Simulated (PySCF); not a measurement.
Species: Ti(C5H4Me)(SMe)3, C9H16S3Ti (singlet state).
Geometry (PBE0-D3(BJ)/def2-SVP, Å), atoms numbered from 1 in this order:
```xyz
29
C9H16S3Ti angstrom
Ti     0.1867    0.0463   -0.2180
C      0.5155    0.7582    1.9852
C      1.0553    2.1202    2.2687
C     -0.8555    0.4230    1.8083
C     -0.9481   -0.9644    1.5419
C      0.3640   -1.4969    1.5466
C      1.2611   -0.4399    1.8268
H      2.0976    2.2100    1.9348
H      1.0181    2.3320    3.3498
H      0.4656    2.8885    1.7490
H     -1.6846    1.1278    1.8533
H     -1.8647   -1.5139    1.3301
H      0.6394   -2.5312    1.3494
H      2.3460   -0.5198    1.8765
S      2.2995    0.6526   -0.7974
C      2.1764    0.7847   -2.6120
H      1.7722   -0.1451   -3.0359
H      3.1871    0.9648   -3.0049
H      1.5164    1.6196   -2.8869
S     -0.8758    1.8215   -1.1755
C     -2.6432    1.3886   -1.2101
H     -2.7806    0.4138   -1.7003
H     -3.1758    2.1672   -1.7740
H     -3.0613    1.3453   -0.1935
S     -0.5711   -1.5153   -1.7078
C     -0.6267   -3.2242   -1.1009
H      0.3869   -3.6047   -0.9137
H     -1.0957   -3.8446   -1.8773
H     -1.2241   -3.3064   -0.1817
```

Probes without a nucleus sit at each ring's centroid and 1 Å off its mean plane on both sides; NICS is minus the shielding there, NICSzz its component along the normal. Level: GIAO B3LYP/pcSseg-1 (pcSseg-2 on Ti) (PySCF, non-relativistic, gas phase) on the PBE0-D3(BJ)/def2-SVP geometry, one conformer.

Ring bond lengths (Å): C2–C4 1.422, C4–C5 1.416, C5–C6 1.416, C6–C7 1.414, C7–C2 1.420.

Q: Give the NICS values of each ring in ppm.

A: 
| ring | type | NICS(0) | NICS(1), two faces | NICS(1)zz, two faces | rms pucker (Å) | centre to ring atoms, mean (Å) |
| --- | --- | --- | --- | --- | --- | --- |
| C2–C4–C5–C6–C7 | 5-membered carbocycle | -18.6 | -14.8 / -10.9 | 100.8 / -20.8 | 0.00 | 1.21 |

Q: What do they say, and how far can they be read as aromaticity?

A: 
- C2–C4–C5–C6–C7: mean NICS(1)zz 40.0 ppm, deshielded. C2, C4, C5, C6, C7 have four or more neighbours, and the NICS criterion for π rings isn't applied. The two faces differ by 121.6 ppm, so no symmetry operation interchanges them. NICS(0) lies 6 ppm below the mean NICS(1).

Q: At the second NICS(1) probe listed for ring C2–C4–C5–C6–C7, 1 Å off the ring, how large is the induced field along the normal in 14.1 T applied along it?

A: NICSzz × B0 = -20.8 ppm × 14.1 T = -293 μT, against the applied field.

Q: Give the inner angles of the rings.

A: 
- C2–C4–C5–C6–C7: C2 107.1°, C4 108.5°, C5 107.9°, C6 107.9°, C7 108.6°; sum 540.0° against 540° for a flat convex ring.

Q: How shielded are the nuclei of the rings and their hydrogens (means over atoms taken as equivalent)?

A: 
```tsv
atoms	environment	σ isotropic (ppm)	principal values of the symmetric part, first atom (ppm)
C2	carbon bonded to 3 C and Ti	38.2	-13.1, -10.2, 137.9
C4 (×2)	carbon bonded to 2 C, Ti and H	61.6	4.5, 53.5, 136.9
C5 (×2)	carbon bonded to 2 C, Ti and H	60.3	-10.9, 40.2, 144.7
H11 (×2)	hydrogen on carbon	25.37	22.1, 26.4, 28.6
H12 (×2)	hydrogen on carbon	25.50	21.2, 26.1, 28.2
```

Q: How do the values depend on the level or the medium?

A: 
```
                               level  NICS(0), C2–C4–C5–C6–C7  mean NICS(1)zz, C2–C4–C5–C6–C7
B3LYP/pcSseg-1 (pcSseg-2 on Ti), gas                    -18.6                            40.0
  PBE/pcSseg-1 (pcSseg-2 on Ti), gas                    -17.6                            35.8
 PBE0/pcSseg-1 (pcSseg-2 on Ti), gas                    -19.1                            37.4
```

The geometry is the same throughout.

On AMD EPYC 9R45, 2 threads, no GPU, shared host, this took 65 s wall, 2.6 min CPU and 3.5 GiB of memory at its peak. This is the whole shielding run at B3LYP/pcSseg-1 (pcSseg-2 on Ti), SCF included.
